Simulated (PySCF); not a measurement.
W(NH)(S)(F)(OMe) (CH4FNOSW), SMILES [F][W](=[S])([O]C)=[NH], multiplicity 1.

Coordinates come from a PBE0-D3(BJ)/def2-SVP optimisation. The multiplicity is an assumed one; other spin states were not compared. The def2 effective core potentials stand for the cores of W; spin–orbit coupling is left out. One conformer was computed; it need not be the lowest.

Two levels are set side by side: TDDFT-PBE/def2-SVPD (PySCF) and TDDFT-PBE0/def2-SVPD (PySCF). Vertical, same geometry. The lowest singlet is HOMO→LUMO 68 %, HOMO→LUMO+1 20 % with PBE and HOMO→LUMO+1 61 %, HOMO→LUMO 30 % with the other functional; states are paired by order. Differences are taken from unrounded values.

```json
[
 {"quantity": "lowest singlet excitation (eV)", "TDDFT-PBE0": "3.85", "TDDFT-PBE": "3.70", "TDDFT-PBE minus TDDFT-PBE0": "-0.14"},
 {"quantity": "lowest triplet excitation (TDA) (eV)", "TDDFT-PBE0": "3.28", "TDDFT-PBE": "3.18", "TDDFT-PBE minus TDDFT-PBE0": "-0.10"}
]
```

A lower first singlet is the usual sign of a functional without exact exchange. Differences between two approximate levels are no errors against the true value.

Rough cost on one machine, each run with all the roots and properties that it gave: TDDFT-PBE0 against TDDFT-PBE about 4 times.
